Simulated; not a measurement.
Hs2+, configuration [Rn] 5f14 6d5 7s1 (the NIST ground configuration). All-electron calculation, scalar-relativistic Kohn-Sham, r2SCAN, spin-unpolarised, spherical densities, finite nucleus; meta-GGA in the generalised Kohn-Sham scheme; Fermi nuclear charge, rms radius 5.97 fm (estimated from 0.836 A^(1/3) + 0.57 fm); hard spherical wall at 8 bohr. Program: a radial shooting solver on a logarithmic mesh with Libxc functionals.

Normalised radial functions P(r) = r R(r), r in bohr:

| r | 6p | 7p |
|---|---|---|
| 0.001011 | 0.0050 | 0.0018 |
| 0.001177 | 0.0063 | 0.0022 |
| 0.001371 | 0.0079 | 0.0028 |
| 0.001608 | 0.0100 | 0.0036 |
| 0.001872 | 0.0126 | 0.0045 |
| 0.00218 | 0.0158 | 0.0056 |
| 0.002558 | 0.0201 | 0.0071 |
| 0.002978 | 0.0251 | 0.0089 |
| 0.003495 | 0.0317 | 0.0113 |
| 0.004068 | 0.0393 | 0.0140 |
| 0.004736 | 0.0487 | 0.0173 |
| 0.005558 | 0.0605 | 0.0215 |
| 0.00647 | 0.0739 | 0.0263 |
| 0.007532 | 0.0895 | 0.0318 |
| 0.008839 | 0.1083 | 0.0385 |
| 0.01029 | 0.1281 | 0.0455 |
| 0.01198 | 0.1493 | 0.0531 |
| 0.01406 | 0.1718 | 0.0610 |
| 0.01637 | 0.1914 | 0.0680 |
| 0.01905 | 0.2067 | 0.0734 |
| 0.02236 | 0.2143 | 0.0762 |
| 0.02603 | 0.2093 | 0.0744 |
| 0.0303 | 0.1878 | 0.0667 |
| 0.03556 | 0.1434 | 0.0509 |
| 0.0414 | 0.0788 | 0.0279 |
| 0.04819 | -0.0056 | -0.0021 |
| 0.05655 | -0.1070 | -0.0382 |
| 0.06584 | -0.2001 | -0.0712 |
| 0.07726 | -0.2711 | -0.0964 |
| 0.08994 | -0.2885 | -0.1024 |
| 0.1047 | -0.2380 | -0.0842 |
| 0.1229 | -0.1072 | -0.0374 |
| 0.1431 | 0.0704 | 0.0258 |
| 0.1665 | 0.2535 | 0.0908 |
| 0.1954 | 0.3820 | 0.1357 |
| 0.2275 | 0.3810 | 0.1341 |
| 0.2649 | 0.2336 | 0.0801 |
| 0.3108 | -0.0461 | -0.0205 |
| 0.3618 | -0.3392 | -0.1241 |
| 0.4212 | -0.5410 | -0.1921 |
| 0.4943 | -0.5495 | -0.1873 |
| 0.5755 | -0.3332 | -0.1006 |
| 0.6699 | 0.0458 | 0.0417 |
| 0.7862 | 0.4946 | 0.1986 |
| 0.9153 | 0.8427 | 0.3001 |
| 1.065 | 1.0322 | 0.3176 |
| 1.25 | 1.0398 | 0.2333 |
| 1.456 | 0.9021 | 0.0717 |
| 1.708 | 0.6772 | -0.1461 |
| 1.989 | 0.4552 | -0.3545 |
| 2.315 | 0.2704 | -0.5242 |
| 2.717 | 0.1354 | -0.6275 |
| 3.163 | 0.0602 | -0.6395 |
| 3.682 | 0.0225 | -0.5746 |
| 4.321 | 0.0064 | -0.4504 |
| 5.03 | 0.0015 | -0.3120 |
| 5.856 | 0.0003 | -0.1840 |
| 6.872 | 0.0000 | -0.0783 |
| 8 | 0.0000 | 0.0000 |

6p: eigenvalue -67.674 eV, 4 radial nodes at r = 0.0477, 0.135, 0.304, 0.659 bohr, <r> = 1.29 bohr, 90 % of the charge inside 1.85 bohr. 7p (empty): eigenvalue -13.407 eV, 5 radial nodes at r = 0.0477, 0.135, 0.302, 0.643, 1.54 bohr, <r> = 3.33 bohr, 90 % of the charge inside 4.77 bohr.

Time and hardware: the calculation behind this needed 0.22 s (wall time) on one thread (processor not recorded).
